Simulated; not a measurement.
Polarisabilities and homonuclear dispersion coefficients (atomic units). Code: a radial shooting solver on a logarithmic mesh with Libxc functionals. Model: scalar-relativistic Kohn-Sham, LB94 model potential, spin-polarised, spherical densities, finite nucleus; open shells are filled with parallel spins first (spin-orbit coupling, left out, can overturn this in heavy ions); Fermi nuclear charge, rms radius of each element as measured or else 0.836 A^(1/3) + 0.57 fm. Response by self-consistent Sternheimer equations with the Hartree and adiabatic LDA kernel, the relativistic mass of each level held fixed and spin-orbit coupling left out. For heavy and open-shell atoms this level of theory can miss by tens of per cent. "Uncoupled" leaves out the induced potential. Quadrupole and octupole values are given only where no p, d or f shell is open.

| species | configuration | alpha1 (bohr^3) | alpha1, uncoupled | alpha2 (bohr^5) | alpha3 (bohr^7) | C6 | C8 | recommended alpha1 |
|---|---|---|---|---|---|---|---|---|
| Am | [Rn] 5f7 7s2 | 102.9 | 193.9 | - | - | - | - | 131 +/- 25 |
| P+ | [Ne] 3s2 3p2 | 14.34 | 22.96 | - | - | 73.51 | - | - |
| F2+ | [He] 2s2 2p3 | 1.235 | 1.605 | - | - | 1.552 | - | - |
| Fe2+ | [Ar] 3d6 | 3.459 | 4.317 | - | - | 10.08 | - | - |
| Zr+ | [Kr] 4d2 5s1 | 46.70 | 70.11 | - | - | 367.5 | - | - |
| Cu | [Ar] 3d10 4s1 | 29.20 | 42.96 | 208.4 | 2738 | 162.5 | 6158 | 46.5 +/- 0.5 |
| W | [Xe] 4f14 5d4 6s2 | 54.81 | 110.8 | - | - | 623.6 | - | 68 +/- 15 |
| Fm | [Rn] 5f12 7s2 | 79.57 | 139.5 | - | - | 982.0 | - | 113 +/- 20 |

Recommended values: Schwerdtfeger and Nagle, table of static dipole polarisabilities (2023 update), measured or computed.

Run times: 8 timed runs behind this took 0.18 to 2.6 s of wall time each (median 0.72 s), on one thread (processor not recorded).
